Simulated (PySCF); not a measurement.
Al(H)(OH)2(MeCN) (C2H6AlNO2), SMILES CC#N.[AlH]([OH])[OH] (of its parts, which are bonded in the computed structure), neutral, multiplicity 1. Atoms are numbered in the order given.

```xyz
12

Al    -0.1416     0.3479    -1.2772
H     -1.1641    -0.6663    -1.9841
O      1.5800     0.2221    -1.5599
H      1.8774     0.1103    -2.4764
O     -0.8343     1.9163    -0.9662
H     -0.2420     2.6254    -0.6695
C     -0.2947    -1.5816     2.9646
C     -0.1875    -0.9593     1.6600
N     -0.1046    -0.4600     0.6114
H     -0.6679    -0.8475     3.7060
H      0.6975    -1.9515     3.2909
H     -0.9997    -2.4355     2.9182
```
Charge 0, spin multiplicity 1.

Geometry optimised at PBE-D3(BJ)/def2-SVP. The structure was generated by enumeration; whether it is a known compound was not checked. The values are those of a single conformer.

Method: PBE-D3(BJ)/def2-SVP (PySCF 2.14.0).

Frequencies are harmonic and unscaled.

Q: Give all harmonic wavenumbers and intensities. (Estimate from the structure and the level; the computed values follow.)

A: 
| mode | ν (cm⁻¹) | IR (km/mol) | moving atoms (share of kinetic energy) |
|---|---|---|---|
| 1 | 6 | 0.0 | H 97 % |
| 2 | 51 | 3.1 | O 51 %, C 20 %, N 14 %, H 13 % |
| 3 | 66 | 2.8 | N 37 %, C 21 %, H 20 %, O 17 % |
| 4 | 126 | 56.6 | H 58 %, O 22 %, N 12 % |
| 5 | 189 | 0.1 | O 40 %, H 20 %, N 20 %, C 19 % |
| 6 | 227 | 17.4 | H 43 %, C 18 %, N 17 %, O 16 % |
| 7 | 258 | 28.8 | O 35 %, Al 27 %, H 25 %, C 9 % |
| 8 | 289 | 37.5 | H 46 %, Al 26 %, C 14 %, O 10 % |
| 9 | 323 | 157.1 | H 42 %, Al 32 %, O 12 %, C 10 % |
| 10 | 398 | 20.4 | C 44 %, N 30 %, H 20 % |
| 11 | 404 | 1.1 | C 44 %, N 37 %, H 17 % |
| 12 | 552 | 173.2 | H 93 % |
| 13 | 607 | 39.5 | H 70 %, O 29 % |
| 14 | 653 | 272.7 | H 75 %, O 16 %, Al 9 % |
| 15 | 687 | 119.7 | H 75 %, O 21 % |
| 16 | 741 | 82.9 | O 44 %, H 31 %, Al 25 % |
| 17 | 852 | 140.4 | Al 50 %, O 40 %, H 10 % |
| 18 | 969 | 1.2 | C 51 %, N 30 %, H 19 % |
| 19 | 993 | 6.5 | H 65 %, C 35 % |
| 20 | 994 | 7.5 | H 65 %, C 35 % |
| 21 | 1329 | 3.1 | H 76 %, C 24 % |
| 22 | 1379 | 15.2 | H 97 % |
| 23 | 1379 | 15.0 | H 97 % |
| 24 | 1857 | 201.3 | H 97 % |
| 25 | 2355 | 28.1 | C 61 %, N 39 % |
| 26 | 2987 | 0.7 | H 97 % |
| 27 | 3087 | 4.1 | H 90 %, C 10 % |
| 28 | 3088 | 3.9 | H 90 %, C 10 % |
| 29 | 3796 | 31.0 | H 94 % |
| 30 | 3804 | 44.5 | H 94 % |
